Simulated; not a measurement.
Coupled-cluster diagnostics for TiS2⁺.

Geometry of the doublet (PBE0-D4/def2-TZVP):

Cartesian coordinates in Å:
```
Ti -0.438 -0.834 -0.248
S -1.025 1.148 -0.138
S 1.463 -0.314 0.387
```

Correlated methods freeze 15 core orbitals; core or outer-core shells of Ti are correlated, in sets that lack core-valence functions. In CCSD on the charge 1 doublet the largest single amplitude is 0.51, so its Hartree–Fock determinant may place the open shell otherwise than the density functionals do. No other spin state of charge 1 was run. Another isomer (doublet) lies 0.66 eV lower at PBE0-D4/def2-TZVP; other spin states weren't run for this one.

(1) Estimate the CCSD(T) correlation energy, the shares of MP2 and (T), T1 and the reference's ⟨S²⟩ for: charge 1, doublet, own geometry in def2-TZVPP; and the rough time on 4 threads of Intel Xeon Platinum 8375C on a shared host.

Results:

(1) 
```
                          state       basis  correlation (eV)  MP2 share (%)  (T) share (%)     T1  ⟨S²⟩ (pure)  wall time                                                                  remarks
charge 1, doublet, own geometry  def2-TZVPP           -21.592           83.7            7.8  0.100  1.79 (0.75)       15 s  flagged by the program, large T1 (0.100), spin-contaminated (⟨S²⟩ 1.79)
```
Customary marks for T1 are 0.02 (closed shells), 0.045 (open shells) and about 0.05 (3d metals). T1 exceeds 0.02 in 1 of 1 rows and 0.045 in 1; the higher it lies, the less the single-reference result can be trusted.
